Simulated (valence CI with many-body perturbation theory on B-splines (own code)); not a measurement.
Energy levels of Cm⁷³⁺

Method: valence CI with perturbative core correlation (CI+MBPT): five valence electrons over a frozen Dirac-Fock core [Ar], a basis of 7 s, 7 p, 8 d, 6 f, 4 g, 1 h functions for each j, with the one-electron correlation potential Σ1, the two-electron term Σ2, the three-electron term Σ3, Breit, model QED; selected CI, second order for the rest, scaled by the run's own slope (own B-spline code, finite nucleus).

No measured spectrum was set against this ion. As an estimate, large intervals hold to a few tenths of a per cent, small ones and those within an open d or f shell to about a per cent. The list stops below the first excitations out of the core. Only levels of the ground parity were solved; by the run's estimate the other parity begins above the list, which can be wrong where configurations are misplaced.

Levels 1 to 10 of 10, with energies above the lowest level, (3d3/2^4 3d5/2) J=5/2. "Leading %" is the weight of the configuration and term that name the level; weights of strongly mixed levels are sums over their largest components and can fall short, so below about 35 % the name and the second component can differ from the true leading terms, or belong to a minority configuration. In the jj column 3d3/2^4 stands for four electrons in 3d with j = 3/2. Lifetimes count E1, E2, E3, M1 and M2 decay at the calculated energies, and are blank where another channel may lead or the interval is too uncertain; long ones can be off by a factor of two.

```csv
No.,Configuration,Term,J,E (eV),Leading %,Lifetime,g,Leading jj
1,3d⁵,²D,5/2,0.00,28,,1.209,3d3/2^4 3d5/2 (100 %)
2,3d⁵,⁶S,5/2,225.79,28,5.88 ns,1.299,3d3/2^3 3d5/2^2 (99 %)
3,3d⁵,²H,11/2,240.04,48,,1.077,3d3/2^3 3d5/2^2 (100 %)
4,3d⁵,⁴G,7/2,240.11,29,14.2 ns,1.153,3d3/2^3 3d5/2^2 (100 %)
5,3d⁵,⁴D,3/2,244.23,36,6.70 ns,1.092,3d3/2^3 3d5/2^2 (100 %)
6,3d⁵,²G,9/2,249.72,38,26.9 μs,1.114,3d3/2^3 3d5/2^2 (100 %)
7,3d⁵,²D,5/2,256.42,42,840 ns,1.110,3d3/2^3 3d5/2^2 (99 %)
8,3d⁵,²F,7/2,261.86,39,218 ns,1.048,3d3/2^3 3d5/2^2 (100 %)
9,3d⁵,²S,1/2,265.09,38,5.78 μs,1.681,3d3/2^3 3d5/2^2 (99 %)
10,3d⁵,²D,3/2,290.72,68,144 ns,0.804,3d3/2^3 3d5/2^2 (99 %)
```

The ionisation energy to 3d⁴ ³P0 of the next ion comes out as 9182.8 eV (NIST: 9180 ± 90 eV (theoretical)). All 10 levels together are meant to be complete up to 356.78 eV.

Time and hardware: the run behind this took 36 s (wall time) on one thread of Arm Neoverse V1. The host was shared with other jobs, which can slow a run.
